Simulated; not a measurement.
The numbers below are computed, except where a source is named.
Species: the fermium ion Fm24+. Configuration: [Xe] 4f14 5d8. Level of theory: scalar-relativistic Kohn-Sham, SCAN, spin-polarised, spherical densities, finite nucleus; open shells are filled with parallel spins first (spin-orbit coupling, left out, can overturn this in heavy ions); meta-GGA in the generalised Kohn-Sham scheme; Fermi nuclear charge, rms radius 5.89 fm (estimated from 0.836 A^(1/3) + 0.57 fm) (a radial shooting solver on a logarithmic mesh with Libxc functionals).

X-ray form factor f0, the Fourier transform of the density (f0(0) = 76):

sin(theta)/lambda (1/angstrom),f0 (electrons)
0.05,75.798
0.1,75.197
0.15,74.217
0.2,72.887
0.25,71.246
0.3,69.340
0.4,64.940
0.5,60.106
0.6,55.216
0.8,46.316
1,39.269
1.25,32.719
1.5,27.678
2,20.181

Cost: the calculation behind this took 0.26 s (wall time) on one thread (processor not recorded).
